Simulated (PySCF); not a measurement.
Finite-field polarisability of Si⁺ (silicon, charge +1)

[Ne] 3s2 3p1, 2P determinant. Calculation: PySCF 2.14, in def2-TZVPPD; the non-relativistic Hamiltonian (point nucleus). Frozen: [Ne]. Energy changes in a uniform field (μhartree):

| axis | F (au) | HF | MP2 | CCSD | CCSD(T) |
| --- | --- | --- | --- | --- | --- |
| x | 0.0032 | -98.458 | -95.356 | -93.851 | -93.738 |
| x | 0.0064 | -393.872 | -381.467 | -375.446 | -374.997 |
| y | 0.0031 | -99.240 | -96.761 | -94.489 | -94.416 |
| y | 0.0062 | -397.153 | -387.233 | -378.146 | -377.854 |

By symmetry the remaining axis equals x.

(1) Derive α along x at CCSD(T) from the two fields.

(2) And the mean polarisability at each level?

## Answers

(1) With ΔE = −αF²/2 − γF⁴/24, α = −(16 ΔE(F) − ΔE(2F))/(6F²) = 18.31 bohr³.

(2) The components xx, yy, zz at CCSD(T) are 18.31, 19.65, 18.31, the third axis being equal by symmetry to one of the two computed. Means: HF 19.70, MP2 19.13, CCSD 18.77, CCSD(T) 18.75 bohr³.
